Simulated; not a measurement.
The numbers below are computed, except where a source is named.
Species: the berkelium ion Bk+. Configuration: [Rn] 5f9 7s1. Level of theory: scalar-relativistic Kohn-Sham, PBE, spin-unpolarised, spherical densities, point nucleus (a radial shooting solver on a logarithmic mesh with Libxc functionals).

Unscreened Slater integrals over Kohn-Sham orbitals (hartree). Empty in this configuration: 6d.

\begin{tabular}{lr}
integral & value \\ \hline
F0(7s,7s) & 0.24871 \\
F0(7s,5f) & 0.31407 \\
G3(7s,5f) & 0.019455 \\
F0(7s,6p) & 0.30508 \\
G1(7s,6p) & 0.031711 \\
F0(7s,6s) & 0.31242 \\
G0(7s,6s) & 0.011727 \\
F0(7s,6d) & 0.26713 \\
G2(7s,6d) & 0.11282 \\
F0(5f,5f) & 0.74493 \\
F2(5f,5f) & 0.36193 \\
F4(5f,5f) & 0.23395 \\
F6(5f,5f) & 0.17096 \\
F0(5f,6p) & 0.60015 \\
F2(5f,6p) & 0.26459 \\
G2(5f,6p) & 0.18004 \\
G4(5f,6p) & 0.13090 \\
F0(5f,6s) & 0.69989 \\
G3(5f,6s) & 0.22121 \\
F0(5f,6d) & 0.38179 \\
F2(5f,6d) & 0.11110 \\
F4(5f,6d) & 0.056924 \\
G1(5f,6d) & 0.066936 \\
G3(5f,6d) & 0.047516 \\
G5(5f,6d) & 0.035034 \\
F0(6p,6p) & 0.53588 \\
F2(6p,6p) & 0.29178 \\
F0(6p,6s) & 0.59130 \\
G1(6p,6s) & 0.36004 \\
F0(6p,6d) & 0.36730 \\
F2(6p,6d) & 0.15650 \\
G1(6p,6d) & 0.16060 \\
G3(6p,6d) & 0.099293 \\
F0(6s,6s) & 0.67697 \\
F0(6s,6d) & 0.38109 \\
G2(6s,6d) & 0.069434 \\
F0(6d,6d) & 0.29868 \\
F2(6d,6d) & 0.15160 \\
F4(6d,6d) & 0.098308 \\
\end{tabular}

Derived for the open shells (J is the average intra-shell exchange parameter used in DFT+U). 5f: F4/F2 = 0.646, F6/F2 = 0.472, J = (286 F2 + 195 F4 + 250 F6)/6435 = 0.02982 hartree.

Cost: the run behind this took 0.16 s (wall time) on one thread (processor not recorded).
